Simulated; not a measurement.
Al2, triplet, geometry from GFN2-xTB (such geometries of metal compounds can be far from the true shape).

Here is a job for the program.
Input:
```yaml
crystal:
  periodic: [false, false, false]
  atoms:
    - {symbol: Al, position_ang: [-0.00000000, -0.00000000, -1.25283008]}
    - {symbol: Al, position_ang: [0.00000000, 0.00000000, 1.25283008]}
basis:
  gaussian:
    orbitals: 6-31G*
magnetization: {spin_polarized: true, initial_magnetization: 2}
correlation: {method: ccsd, electrons: all}
```

What does this run give for the MP2 correlation energy, number of basis functions, T1 diagnostic, SCF-reference <S^2>, coupled-cluster correlation energy (without the perturbative part)?


The MP2 correlation energy is -0.0948 Eh and the number of basis functions comes out as 38. The T1 diagnostic is 0.010 and the SCF-reference <S^2> comes out as 2.030. The coupled-cluster correlation energy (without the perturbative part) is -0.1228 Eh.

Roughly what does it cost on one core?

roughly 24 core-seconds.
